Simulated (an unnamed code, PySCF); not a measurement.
In(H)2(Me)(SH2) (CH₇InS), SMILES S.[CH3][InH2] (of its parts, which are bonded in the computed structure), neutral, multiplicity 1. Atoms are numbered in the order given.

```xyz
10

In    -0.3659    -0.3913    -0.4507
H      0.0646    -2.0330    -0.0623
H     -2.0121     0.1439    -0.2633
C      1.0287     0.8333    -1.5916
H      0.8370     1.9065    -1.4405
H      0.9143     0.6228    -2.6668
H      2.0720     0.6134    -1.3188
S      0.4949     0.6674     2.0958
H      1.8145     0.5430     1.8349
H      0.4750     1.9588     1.6996
```

Geometry optimised at PBE0-D3(BJ)/def2-SVP. The def2 effective core potentials stand for the cores of In; spin–orbit coupling is left out.

Two levels are set side by side: PBE-D3(BJ)/def2-SVP (unnamed code) and PBE0-D3(BJ)/def2-SVP (unnamed code). Each level has its own optimised geometry; the coordinates shown are those of the second. Frequencies come from the Hessian of PySCF at each geometry. Differences are taken from unrounded values.

```tsv
quantity	PBE0-D3(BJ)	PBE-D3(BJ)	PBE-D3(BJ) minus PBE0-D3(BJ)
mean bond length (Å)	1.617	1.629	0.012
bond In1–C4 (Å)	2.179	2.197	0.018
bond In1–S8 (Å)	2.889	2.908	0.019
bond In1–H2 (Å)	1.741	1.754	0.013
bond In1–H3 (Å)	1.741	1.754	0.013
bond C4–H5 (Å)	1.101	1.108	0.008
bond C4–H6 (Å)	1.101	1.109	0.008
bond C4–H7 (Å)	1.101	1.108	0.008
bond S8–H9 (Å)	1.351	1.363	0.012
bond S8–H10 (Å)	1.351	1.363	0.012
highest harmonic wavenumber (cm⁻¹)	3168	3084	-84
mean harmonic wavenumber (cm⁻¹)	1181	1141	-40
zero-point energy (kcal/mol)	40.52	39.13	-1.38
```

GGA bonds tend to be longer and softer than those of functionals with exact exchange. Differences between two approximate levels are no errors against the true value.
